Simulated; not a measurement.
Reactions of C2H9AlGe, SMILES `[CH3][GeH2][CH2][AlH2]`.

Isolated molecules relaxed with PBE0-D4/def2-TZVP; ΔE leaves out vibrations. CCSD(T)/CBS adds triple-zeta CCSD(T) − MP2 to the extrapolated MP2 energy (def2 sets, frozen cores). This one scheme is used for every species. Functionals use def2-TZVPP. For Ge, Mg outer-core shells are correlated without core-valence functions, which leaves a few kJ/mol of doubt a bond. Scalar relativity is left out up to krypton. One conformer a species, not always the lowest.

| reaction | CCSD(T)/CBS(def2) (kJ/mol) |
| --- | --- |
| `[CH3][GeH2][CH2][AlH2]` + `N[SiH2]N` → `N[SiH2]N[CH2][AlH2]` + `[CH3][GeH3]` | ? |
| `[CH3][GeH2][CH2][AlH2]` + CH₃SH → `C[S][GeH2][CH3]` + `[CH3][AlH2]` | -50 |
| `[CH3][GeH2][CH2][AlH2]` + `C#CO` → `C#C[O][GeH2][CH3]` + `[CH3][AlH2]` | -53 |
| `[CH3][GeH2][CH2][AlH2]` + `[AlH2][SH]` → `[AlH2][S][AlH2]` + `[CH3][GeH2][CH3]` | -117 |
| `[CH3][GeH2][CH2][AlH2]` + `BO` → `B[O][GeH2][CH3]` + `[CH3][AlH2]` | -31 |
| `[CH3][GeH2][CH2][AlH2]` + `OCS` → `[AlH2][CH2]OCS` + `[CH3][GeH3]` | ? |
| `[CH3][GeH2][CH2][AlH2]` + `F[SiH](F)[GeH3]` → `C[Si](F)(F)[GeH3]` + `[AlH2][CH2][GeH3]` | -27 |
| `[CH3][GeH2][CH2][AlH2]` + `O=CO` → `[CH3][GeH2][O]C=O` + `[CH3][AlH2]` | -45 |
| `[CH3][GeH2][CH2][AlH2]` + NH₃ → `[CH3][GeH2][CH2]N` + `[AlH3]` | ? |
| `[CH3][GeH2][CH2][AlH2]` + `[SiH3][O][Mg][SH]` → `C[S][Mg][O][SiH3]` + `[AlH2][CH2][GeH3]` | 64 |

Q: Fill in the missing values. (Best estimate.)

A: the program gave: `[CH3][GeH2][CH2][AlH2]` + `N[SiH2]N` → `N[SiH2]N[CH2][AlH2]` + `[CH3][GeH3]`: +102.3 kJ/mol; `[CH3][GeH2][CH2][AlH2]` + `OCS` → `[AlH2][CH2]OCS` + `[CH3][GeH3]`: +87.8 kJ/mol; `[CH3][GeH2][CH2][AlH2]` + NH₃ → `[CH3][GeH2][CH2]N` + `[AlH3]`: +109.4 kJ/mol.

Largest T1 diagnostic: 0.016, for `O=CO`.

Wall times of runs on species here (4 to 14 atoms): PBE0-D4/def2-TZVPP single point (26 runs), 0.35 to 6 s each on 2 to 4 threads; PBE0-D4/def2-TZVP vibrational analysis (19 runs), 6 s to 4.2 min each on 2 to 4 threads, plus one NVIDIA H100 GPU for one of the runs. They ran on various AMD EPYC, Arm Neoverse and Intel Xeon processors (where recorded). Some hosts and some GPUs were shared with other jobs. The program was a development build.
